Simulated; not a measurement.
Reactions of `[OH][Al]([SiH3])[Cl]`.

Isolated molecules relaxed with PBE0-D4/def2-TZVP; ΔE leaves out vibrations. CBS: MP2 limit from def2 TZ/QZ plus the TZ coupled-cluster correction, frozen cores. This one scheme is used for every species. For Sc, Se outer-core shells are correlated without core-valence functions, which leaves a few kJ/mol of doubt a bond. Scalar relativity is left out up to krypton. One conformer a species, not always the lowest.

Problem. Order these by ΔE at CCSD(T)/CBS, lowest first. (Estimate.)
A. `[OH][Al]([SiH3])[Cl]` + `O=C([SiH3])OCO` → `O[CH2][Al]([OH])[Cl]` + `O=C([SiH3])O[SiH3]`
B. `[OH][Al]([SiH3])[Cl]` + `C=CC(F)Cl` → `[SiH3][Al]([Cl])[Cl]` + `C=CC(O)F`
C. `[OH][Al]([SiH3])[Cl]` + `N[SiH]1OC[Se]1` → `N[SiH2][Al]([OH])[Cl]` + `C1O[SiH2][Se]1`
D. `[OH][Al]([SiH3])[Cl]` + `SC1C=N1` → `[SiH3]C1C=N1` + `[OH][Al]([SH])[Cl]`
E. `[OH][Al]([SiH3])[Cl]` + CH₄ → `[CH3][Al]([SiH3])[Cl]` + H₂O
F. `[OH][Al]([SiH3])[Cl]` + HCl → `[OH][Al]([Cl])[Cl]` + SiH₄
G. `[OH][Al]([SiH3])[Cl]` + `CO[Si@@H](O)[Si@@H](O)Cl` → `[OH][Al]([Cl])[SiH2]Cl` + `CO[SiH](O)[SiH2]O`
H. `[OH][Al]([SiH3])[Cl]` + `[NH2][Sc]([OH])[OH]` → `[NH2][Sc]([OH])[O][SiH3]` + `[OH][AlH][Cl]`

Solution. F (-145.5 kJ/mol), D (-132.1 kJ/mol), H (-104.3 kJ/mol), A (-83.9 kJ/mol), B (-34.6 kJ/mol), G (+26.8 kJ/mol), C (+57.6 kJ/mol), E (+144.3 kJ/mol).

Largest T1 diagnostic: 0.016, for `O=C([SiH3])O[SiH3]`.

Wall times of runs on species here (2 to 14 atoms): PBE0-D4/def2-TZVP relaxation (25 runs), 0.65 to 95 s each on 2 to 4 threads, plus one NVIDIA H100 GPU for 3 of the runs; PBE0-D4/def2-TZVP vibrational analysis (17 runs), 0.8 s to 3.7 min each on 2 to 4 threads, plus one NVIDIA H100 GPU for one of the runs. They ran on various AMD EPYC, Arm Neoverse and Intel Xeon processors (where recorded). Some hosts and some GPUs were shared, and the program was a development build.
